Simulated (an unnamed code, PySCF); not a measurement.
Reaction 2 R1 + R2 + R3 + 2 R4 → 5 P1 + P2, each structure at its B3LYP-D3(BJ)/def2-SVP stationary point, reached from a drawn start (curvature not checked).
R1, CH4 (SMILES C) (charge 0, multiplicity 1):
```xyz
5

C      0.00000     0.00000     0.00000
H      0.63466     0.63466     0.63466
H     -0.63466    -0.63466     0.63466
H      0.63466    -0.63466    -0.63466
H     -0.63466     0.63466    -0.63466
```
P1: H2 (SMILES [H][H]), charge 0, multiplicity 1.
R2: H2O (SMILES O), charge 0, multiplicity 1.
R3: HCl (SMILES Cl), charge 0, multiplicity 1.
R4, SiH4 (SMILES [SiH4]) (charge 0, multiplicity 1):
```xyz
5

Si     0.000     0.000     0.000
H      0.861     0.861     0.861
H     -0.861    -0.861     0.861
H     -0.861     0.861    -0.861
H      0.861    -0.861    -0.861
```
P2: C2H9ClOSi2 (SMILES C[Si](C)(Cl)O[SiH3]), charge 0, multiplicity 1.

P less R. No zero-point or thermal terms. One arrangement of each flexible species, with no search for the lowest.

Frozen-core correlation throughout.

Codes used: unnamed code; PySCF for the D3/D4 terms. All values are computed, each at the level named.

Task: One of these levels gives -38.64 kcal/mol for the reaction energy. Name it.
A) CCSD/cc-pV(D+d)Z
B) B3LYP/def2-TZVPP
C) HF/cc-pV(Q+d)Z
D) BLYP-D3(BJ)/def2-TZVPP

Result: B, B3LYP/def2-TZVPP. The others give -33.41 (HF/cc-pV(Q+d)Z), -49.52 (BLYP-D3(BJ)/def2-TZVPP), -28.93 (CCSD/cc-pV(D+d)Z)
